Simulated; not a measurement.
The uranium ion U65+, 27 electrons, occupied as [Ar] 3d9. All-electron calculation, Dirac Kohn-Sham, PBEsol, spin-unpolarised, spherical densities, finite nucleus; open shells fill j = l - 1/2 first; Fermi nuclear charge, rms radius 5.8571 fm. Program: a radial shooting solver on a logarithmic mesh with Libxc functionals. Some entries of the table are withheld. Estimate them.

orbital,occ.,eigenvalue (hartree),<r^2> (bohr^2)
1s1/2,2,-4408.565,0.0002621
2s1/2,2,-949.5149,0.003838
2p1/2,2,(1),0.002638
2p3/2,4,(2),0.003786
3s1/2,2,-345.9718,0.02374
3p1/2,2,-334.3839,0.02118
3p3/2,4,-299.7912,0.02652
3d3/2,4,-282.1069,(3)
3d5/2,5,-274.8976,(4)

Answer. 
(1) 2p1/2 eigenvalue (hartree): -923.1133
(2) 2p3/2 eigenvalue (hartree): -781.5494
(3) 3d3/2 <r^2> (bohr^2): 0.01962
(4) 3d5/2 <r^2> (bohr^2): 0.02101

Cost: the calculation behind this needed 0.07 s (wall time) on one thread (processor not recorded).
